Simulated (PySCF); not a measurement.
Compound: Zr(C5H4SMe)Cl3, C6H7Cl3SZr (singlet state).
Geometry (PBE0-D3(BJ)/def2-SVP, Å), atoms numbered from 1 in this order:
```xyz
18
C6H7Cl3SZr angstrom
Zr     0.1346    0.1491   -1.7004
C     -0.3305   -0.5926    0.6191
S     -1.9263   -0.1996    1.2164
C     -1.6649    1.4420    1.9094
C      0.8623    0.1798    0.6708
C      1.8657   -0.5188   -0.0483
C      1.3019   -1.7144   -0.5449
C     -0.0560   -1.7620   -0.1436
H     -2.6442    1.7591    2.2918
H     -1.3376    2.1470    1.1315
H     -0.9481    1.4139    2.7421
H      0.9829    1.1456    1.1558
H      2.8867   -0.1762   -0.2123
H      1.8111   -2.4549   -1.1608
H     -0.7739   -2.5441   -0.3849
Cl     1.8089    0.1387   -3.3534
Cl    -0.3108    2.4562   -1.3516
Cl    -1.7180   -0.8519   -2.7588
```

Level of theory: PySCF 2.14.0, density-fitted response routines, TDDFT B3LYP/def2-SVPD, vertical, gas phase, core orbitals frozen in the response, def2 core potentials past Kr. Spin–orbit coupling is left out.

Computed states:

```tsv
state	E (eV)	f
S1	3.41	0.0010
S2	3.69	0.025
S3	3.89	0.096
S4	4.50	0.016
S5	4.60	0.0055
S6	4.86	0.013
S7	5.15	0.0008
S8	5.17	0.0090
S9	5.21	0.015
S10	5.33	0.018
```

Each state is given a Gaussian of 0.5 eV full width at half maximum, with ε(max) = 2.175×10⁸ f / Δν̃ (Δν̃ the width in cm⁻¹). The width is an assumption, not a result. The curve ends short of the highest state used, and states not computed would add to its high-energy end.

**Question.** What does the envelope look like, and where are its maxima?

**Answer.** 
(E (eV), ε (L mol⁻¹ cm⁻¹)): (2.66, 0), (2.72, 0), (2.78, 1), (2.84, 2), (2.90, 4), (2.96, 10), (3.02, 20), (3.08, 41), (3.13, 71), (3.19, 135), (3.25, 248), (3.31, 435), (3.37, 729), (3.43, 1164), (3.49, 1764), (3.55, 2529), (3.61, 3421), (3.67, 4357), (3.73, 5212), (3.78, 5759), (3.84, 6106), (3.90, 6047), (3.96, 5591), (4.02, 4831), (4.08, 3920), (4.14, 3026), (4.20, 2281), (4.26, 1756), (4.32, 1457), (4.38, 1340), (4.43, 1330), (4.49, 1367), (4.55, 1409), (4.61, 1431), (4.67, 1432), (4.73, 1426)

Maxima: 321 nm (3.86 eV), ε about 6100, made up of S2 (16%) and S3 (84%); 267 nm (4.64 eV), ε about 1400, made up of S4 (47%), S5 (20%) and S6 (28%) (ε in L mol⁻¹ cm⁻¹; maxima over ε = 5, shares over 10%).

**Question.** Does any computed singlet lie in the visible range?

**Answer.** No computed singlet lies in the visible range (380 to 750 nm); the lowest, at 363 nm, stands 0.15 eV above its violet end (3.26 eV); a Tamm–Dancoff triplet lies at 387 nm, without intensity as long as spin–orbit coupling is left out.

**Question.** What would ε be at 3.86 eV, the highest of these maxima, with half the width (0.25 eV)?

**Answer.** About 10700 L mol⁻¹ cm⁻¹ against 6130, a factor of about 1.7; a lone state at its own centre would give exactly 2.

**Question.** On this curve, what absorbance would a 10⁻⁴ mol/L sample give at 266 nm over a 1 cm path?

**Answer.** 266 nm is 4.661 eV, where ε is about 1400 L mol⁻¹ cm⁻¹, so A = ε c l ≈ 0.14 (Beer–Lambert, with the gas-phase spectrum and the assumed width).

On one thread, Arm Neoverse V2 (aarch64), shared host with 96 logical CPUs at a one-minute load of 84, this took 3.8 min (grids of density and orbitals included) and 1.6 GiB of memory at its peak.
